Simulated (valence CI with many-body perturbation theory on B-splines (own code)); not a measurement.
## Level structure of Rn LXXXII

Computed by relativistic CI+MBPT: three valence electrons over a frozen Dirac-Fock core [He], a basis of 11 s, 11 p, 10 d, 8 f, 5 g, 2 h functions for each j, with the one-electron correlation potential Σ1 (screened to all orders), the two-electron term Σ2, the three-electron term Σ3, Breit, model QED; selected single and double excitations, second order for the rest, scaled by the run's own slope (own B-spline code, finite nucleus).

The last digits are not significant, and no measured levels were compared; by estimate large intervals hold to a few tenths of a per cent, small ones and those within an open d or f shell to about a per cent.

Levels 136 to 180 of 210, with energies above the lowest level, (2s^2 2p1/2) J=1/2. "Leading %" is the weight of the configuration and term that name the level; weights of strongly mixed levels are sums over their largest components and can fall short. In the jj column 3d3/2^4 stands for four electrons in 3d with j = 3/2. Lifetimes count E1, E2, E3, M1 and M2 decay at the calculated energies, and are blank where another channel may lead or the interval is too uncertain; long ones can be off by a factor of two.

| No. | Configuration | Term | J | E (eV) | Leading % | g | Second component | Lifetime | Leading jj |
| --- | --- | --- | --- | --- | --- | --- | --- | --- | --- |
| 136 | 2s 2p 4f | 2G | 9/2 | 21336 | 43 | 1.163 | 32 % 2s 2p 4f 4G | 1.54 fs | 2s 2p1/2 4f7/2 (100 %) |
| 137 | 2s 2p 4f | 4D | 7/2 | 21337 | 30 | 1.133 | 30 % 2s 2p 4f 2F | 1.54 fs | 2s 2p1/2 4f7/2 (100 %) |
| 138 | 2s 2p 4f | 2D | 5/2 | 21338 | 41 | 1.090 | 27 % 2s 2p 4f 2F | 1.54 fs | 2s 2p1/2 4f7/2 (100 %) |
| 139 | 2p2 4p | 2P° | 3/2 | 21528 | 36 | 1.322 | 19 % 2p2 4p 4D° | 2.03 fs | 2p1/2^2 4p3/2 (98 %) |
| 140 | 2p2 4d | 2D | 3/2 | 21549 | 44 | 0.787 | 31 % 2p2 4d 4F | 2.12 fs | 2p1/2^2 4d3/2 (98 %) |
| 141 | 2p2 4d | 2D | 5/2 | 21648 | 37 | 1.189 | 17 % 2p2 4d 4D | 762 as | 2p1/2^2 4d5/2 (98 %) |
| 142 | 2p2 4f | 2F° | 5/2 | 21656 | 42 | 0.845 | 29 % 2p2 4f 4G° | 1.51 fs | 2p1/2^2 4f5/2 (98 %) |
| 143 | 2p2 4f | 2F° | 7/2 | 21700 | 38 | 1.132 | 17 % 2p2 4f 2G° | 1.56 fs | 2p1/2^2 4f7/2 (98 %) |
| 144 | 2p2 3s | 4P | 5/2 | 21800 | 66 | 1.417 | 34 % 2p2 3s 2D | 3.24 fs | 2p3/2^2 3s (100 %) |
| 145 | 2p2 3s | 2P | 3/2 | 21814 | 55 | 1.141 | 34 % 2p2 3s 2D | 1.32 fs | 2p3/2^2 3s (100 %) |
| 146 | 2p2 3s | 2S | 1/2 | 21888 | 68 | 1.970 | 22 % 2p2 3s 4P | 2.03 fs | 2p3/2^2 3s (100 %) |
| 147 | 2p2 3p | 4P° | 3/2 | 21910 | 28 | 1.410 | 19 % 2p2 3p 4S° | 673 as | 2p3/2^2 3p1/2 (100 %) |
| 148 | 2p2 3p | 2D° | 5/2 | 21911 | 38 | 1.152 | 26 % 2p2 3p 2F° | 671 as | 2p3/2^2 3p1/2 (100 %) |
| 149 | 2p2 3p | 2P° | 1/2 | 21993 | 75 | 0.635 | 18 % 2p2 3p 4D° | 670 as | 2p3/2^2 3p1/2 (100 %) |
| 150 | 2p2 3p | 4D° | 7/2 | 22754 | 66 | 1.293 | 34 % 2p2 3p 2F° | 1.14 fs | 2p3/2^2 3p3/2 (100 %) |
| 151 | 2p2 3p | 2D° | 5/2 | 22755 | 52 | 1.291 | 38 % 2p2 3p 4P° | 1.11 fs | 2p3/2^2 3p3/2 (100 %) |
| 152 | 2p2 3p | 2P° | 1/2 | 22756 | 53 | 1.242 | 36 % 2p2 3p 2S° | 1.08 fs | 2p3/2^2 3p3/2 (100 %) |
| 153 | 2p2 3p | 2P° | 3/2 | 22820 | 61 | 1.289 | 15 % 2p2 3p 2D° | 1.14 fs | 2p3/2^2 3p3/2 (100 %) |
| 154 | 2s2 5s | 2S | 1/2 | 22838 | 98 | 1.992 |  | 3.87 fs | 2s^2 5s (98 %) |
| 155 | 2p2 3d | 2F | 7/2 | 22845 | 39 | 1.066 | 30 % 2p2 3d 2G | 330 as | 2p3/2^2 3d3/2 (100 %) |
| 156 | 2p2 3d | 2D | 3/2 | 22846 | 29 | 1.161 | 27 % 2p2 3d 4P | 319 as | 2p3/2^2 3d3/2 (100 %) |
| 157 | 2p2 3d | 4D | 5/2 | 22847 | 28 | 1.113 | 25 % 2p2 3d 2F | 305 as | 2p3/2^2 3d3/2 (99 %) |
| 158 | 2p2 3d | 4P | 1/2 | 22853 | 51 | 1.702 | 23 % 2p2 3d 2P | 258 as | 2p3/2^2 3d3/2 (100 %) |
| 159 | 2p2 3p | 2P° | 3/2 | 22856 | 62 | 1.306 | 14 % 2p2 3p 2D° | 1.10 fs | 2p3/2^2 3p3/2 (100 %) |
| 160 | 2s2 5p | 2P° | 1/2 | 22861 | 98 | 0.655 |  | 5.56 fs | 2s^2 5p1/2 (98 %) |
| 161 | 2p2 3d | 2D | 3/2 | 22931 | 71 | 0.796 | 13 % 2p2 3d 4F | 321 as | 2p3/2^2 3d3/2 (99 %) |
| 162 | 2p2 3d | 4F | 9/2 | 23042 | 66 | 1.223 | 34 % 2p2 3d 2G | 9.43 fs | 2p3/2^2 3d5/2 (100 %) |
| 163 | 2p2 3d | 2F | 7/2 | 23042 | 51 | 1.219 | 39 % 2p2 3d 4D | 9.23 fs | 2p3/2^2 3d5/2 (100 %) |
| 164 | 2s2 5p | 2P° | 3/2 | 23043 | 98 | 1.327 |  | 9.72 fs | 2s^2 5p3/2 (98 %) |
| 165 | 2s2 5d | 2D | 3/2 | 23056 | 98 | 0.792 |  | 1.23 fs | 2s^2 5d3/2 (98 %) |
| 166 | 2p2 3d | 2P | 1/2 | 23062 | 63 | 1.124 | 23 % 2p2 3d 2S | 573 as | 2p3/2^2 3d5/2 (100 %) |
| 167 | 2s 2p 5s | 4P° | 1/2 | 23068 | 72 | 2.105 | 28 % 2s 2p 5s 2P° | 4.11 fs | 2s 2p1/2 5s (100 %) |
| 168 | 2s 2p 5p | 4D | 1/2 | 23089 | 62 | 0.512 | 22 % 2s 2p 5p 2P | 3.31 fs | 2s 2p1/2 5p1/2 (100 %) |
| 169 | 2p2 3d | 2D | 5/2 | 23092 | 58 | 1.195 | 15 % 2p2 3d 2F | 266 as | 2p3/2^2 3d5/2 (100 %) |
| 170 | 2p2 3d | 2P | 3/2 | 23094 | 45 | 1.191 | 25 % 2p2 3d 2D | 227 as | 2p3/2^2 3d5/2 (99 %) |
| 171 | 2s2 5d | 2D | 5/2 | 23105 | 98 | 1.193 |  | 1.47 fs | 2s^2 5d5/2 (98 %) |
| 172 | 2s 2p 5s | 4P° | 3/2 | 23106 | 57 | 1.512 | 42 % 2s 2p 5s 2P° | 3.98 fs | 2s 2p1/2 5s (99 %) |
| 173 | 2s 2p 5s | 2P° | 1/2 | 23110 | 83 | 0.920 | 17 % 2s 2p 5s 4P° | 4.32 fs | 2s 2p1/2 5s (100 %) |
| 174 | 2s2 5f | 2F° | 5/2 | 23112 | 98 | 0.849 |  | 2.81 fs | 2s^2 5f5/2 (98 %) |
| 175 | 2s 2p 5p | 4D | 3/2 | 23126 | 38 | 1.068 | 35 % 2s 2p 5p 2D | 2.94 fs | 2s 2p1/2 5p1/2 (100 %) |
| 176 | 2s 2p 5p | 4P | 1/2 | 23132 | 38 | 1.625 | 20 % 2s 2p 5p 2P | 4.17 fs | 2s 2p1/2 5p1/2 (100 %) |
| 177 | 2s2 5f | 2F° | 7/2 | 23135 | 98 | 1.136 |  | 2.95 fs | 2s^2 5f7/2 (98 %) |
| 178 | 2s2 5g | 2G | 7/2 | 23136 | 98 | 0.881 |  | 5.03 fs | 2s^2 5g7/2 (98 %) |
| 179 | 2p2 3d | 2D | 5/2 | 23144 | 67 | 1.178 | 11 % 2p2 3d 2F | 433 as | 2p3/2^2 3d5/2 (100 %) |
| 180 | 2s2 5g | 2G | 9/2 | 23149 | 98 | 1.104 |  | 5.13 fs | 2s^2 5g9/2 (98 %) |

Timing: the run behind this took 95 s of wall time on one thread of Arm Neoverse V1. The host was shared, so the time is rough.
